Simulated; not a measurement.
Reactions of CH5AlF2Si, SMILES `FC[SiH](F)[AlH2]`.

Isolated molecules relaxed with PBE0-D4/def2-TZVP; ΔE leaves out vibrations. CCSD(T)/CBS adds triple-zeta CCSD(T) − MP2 to the extrapolated MP2 energy (def2 sets, frozen cores). This one scheme is used for every species. DFT in def2-TZVPP. Each species was taken in one conformer, which may not be the lowest. Close contacts that the SMILES don't draw, and that count in the energies: Al···F 1.99 Å in `[F][Al]([F])[S][AlH2]`.

| reaction | CCSD/CBS(def2) (kJ/mol) | PBE-D4 (kJ/mol) | ωB97X-V (kJ/mol) | CCSD(T)/CBS(def2) (kJ/mol) |
| --- | --- | --- | --- | --- |
| `FC[SiH](F)[AlH2]` + CH₃OH → `C[O][AlH2]` + `FC[SiH2]F` | -152 | -129 | -149 | -150 |
| `FC[SiH](F)[AlH2]` + `FBF` → `F[B](F)[AlH2]` + `FC[SiH2]F` | 21 | 27 | 20 | 22 |
| `FC[SiH](F)[AlH2]` + acetylene → `C#C[SiH](F)CF` + `[AlH3]` | -52 | -37 | -50 | -52 |
| `FC[SiH](F)[AlH2]` + `B[SiH2]BO` → `B[SiH2][B](O)[AlH2]` + `FC[SiH2]F` | 38 | 15 | 39 | 32 |
| `FC[SiH](F)[AlH2]` + `[F][Al]([F])[SH]` → `[F][Al]([F])[S][AlH2]` + `FC[SiH2]F` | -160 | -143 | -157 | -162 |
| `FC[SiH](F)[AlH2]` + `CCl` → `FCCCl` + `F[SiH2][AlH2]` | 3 | 10 | 4 | 4 |

Largest T1 diagnostic: 0.020, for `B[SiH2][B](O)[AlH2]`.

Wall times of runs on species here (4 to 12 atoms): PBE-D4/def2-TZVPP single point (16 runs), 0.4 to 4 s each; PBE0-D4/def2-TZVP vibrational analysis (14 runs), 6 s to 2.7 min each. They ran on 2 to 4 threads of various AMD EPYC, Arm Neoverse and Intel Xeon processors (where recorded). Some hosts were shared, so the times are rough. The program was a development build.
